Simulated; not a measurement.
**Ligand exchange: NaI + GeH2(CH3)(SH) → NaSH + GeH2(CH3)I**

Species: NaI (Sodium Iodide), singlet; GeH2(CH3)(SH), singlet; NaSH `[Na][SH]`, singlet; GeH2(CH3)I, singlet. The partners trade I for SH: Na–I and Ge–SH bonds give way to Na–SH and Ge–I.

Shapes, held fixed at every level: PBE0-D4/def2-TZVP. Flexible molecules stand in one conformer, not always the lowest. Programs: an electronic-structure code. The zero-point and thermal change to 298 K, harmonic and unscaled (PBE0-D4/def2-TZVP), is -3.2 kJ/mol.

```json
{"level": "SPW92/def2-TZVPP", "kind": "LDA", "ΔH(298 K) (kJ/mol)": "+60.5", "less CCSD(T)/def2-TZVPP": "-6.5", "core time (sum over the molecules)": "7.1 s"}
{"level": "PBE-D4/def2-TZVPP", "kind": "GGA", "ΔH(298 K) (kJ/mol)": "+58.3", "less CCSD(T)/def2-TZVPP": "-8.7", "core time (sum over the molecules)": "13 s"}
{"level": "r2SCAN-D4/def2-TZVPP", "kind": "meta-GGA", "ΔH(298 K) (kJ/mol)": "+67.7", "less CCSD(T)/def2-TZVPP": "+0.7", "core time (sum over the molecules)": "24 s"}
{"level": "BHLYP-D4/def2-TZVPP", "kind": "global hybrid", "ΔH(298 K) (kJ/mol)": "+69.7", "less CCSD(T)/def2-TZVPP": "+2.7", "core time (sum over the molecules)": "17 s"}
{"level": "MP2/def2-SVP", "kind": "perturbation theory", "ΔH(298 K) (kJ/mol)": "+81.5", "less CCSD(T)/def2-TZVPP": "+14.5", "core time (sum over the molecules)": "–"}
{"level": "CCSD/def2-TZVPP", "kind": "coupled cluster or CI", "ΔH(298 K) (kJ/mol)": "+69.1", "less CCSD(T)/def2-TZVPP": "+2.1", "core time (sum over the molecules)": "–"}
{"level": "CCSD(T)/def2-TZVPP", "kind": "coupled cluster or CI", "ΔH(298 K) (kJ/mol)": "+67.0", "less CCSD(T)/def2-TZVPP": "0.0", "core time (sum over the molecules)": "4.7 min"}
```

The highest level, CCSD(T)/def2-TZVPP, gives ΔH(298 K) = +67.0 kJ/mol; the levels span +58.3 to +81.5. The column of differences is taken from that level and isn't an error. No measured value is set beside it here. For atoms past krypton def2 sets carry core potentials with scalar relativity. Relativity is left out for Ge unless named. Correlated rows may include outer-core shells of Ge, I, Na, which these sets cover unevenly. Core time is wall time times threads, on shared x86 and Arm servers, and rough.

Run times: 28 timed runs behind this (inputs of 2 to 9 atoms) took 0.3 to 91 s of wall time each (median 1.4 s), on 2 to 4 threads of AMD EPYC 7R13 or Intel Xeon 6975P-C (where recorded), plus one NVIDIA H100 GPU for one of the runs. For example: PBE-D4/def2-TZVPP single point (4 runs), 0.65 to 2.1 s each on 2 to 4 threads; CCSD(T)/def2-SVP single point (4 runs), 0.3 to 3.6 s each on 2 to 4 threads; r2SCAN-D4/def2-TZVPP single point (4 runs), 1.2 to 4 s each on 2 to 4 threads; PBE0-D4/def2-TZVP vibrational analysis (4 runs), 5.5 to 91 s each on 2 to 4 threads. Each time covers all that its run computed. Some hosts and some GPUs were shared, and the program was a development build.
